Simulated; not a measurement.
`Br[SiH]1CC1` + `FC(F)[SiH3]` → `F[SiH]1CC1` + `FC([SiH3])Br`  (redistribution)

Gas-phase electronic energies from the program, PBE0-D4/def2-TZVP geometries. CCSD(T)/CBS is the MP2 limit (def2-TZVPP, def2-QZVPP) plus CCSD(T) − MP2 in def2-TZVPP, frozen cores. DFT in def2-TZVPP. B3LYP here is the variant with VWN-RPA as its local correlation; programs differ in this. For Br outer-core shells are correlated without core-valence functions, which leaves a few kJ/mol of doubt a bond. Scalar relativity is left out up to krypton.

| species | B3LYP-D4 energy (Eh) |
| --- | --- |
| `Br[SiH]1CC1` | -2942.98010 |
| `FC(F)[SiH3]` | -529.81750 |
| `F[SiH]1CC1` | -468.69673 |
| `FC([SiH3])Br` | -3004.11719 |

Task: Work out ΔE.

Result: ΔE = (-468.69673) + (-3004.11719) − (-2942.98010) − (-529.81750) = -0.01632 Eh = -42.8 kJ/mol. CCSD(T)/CBS gives -46.3 kJ/mol.

Largest T1 diagnostic among the species: 0.012.

In def2-TZVPP, CCSD(T) changes the Hartree–Fock value by −9.3 kJ/mol (the triples alone add −0.5 kJ/mol) and MP2 changes it by −13.5 kJ/mol.

Wall-clock times of runs on species here: PBE0-D4/def2-TZVP vibrational analysis (2 runs), 77 s to 2.2 min each. They ran on 2 threads of AMD EPYC 7B13 or Intel Xeon Platinum 8259CL. Shared hosts; development build.
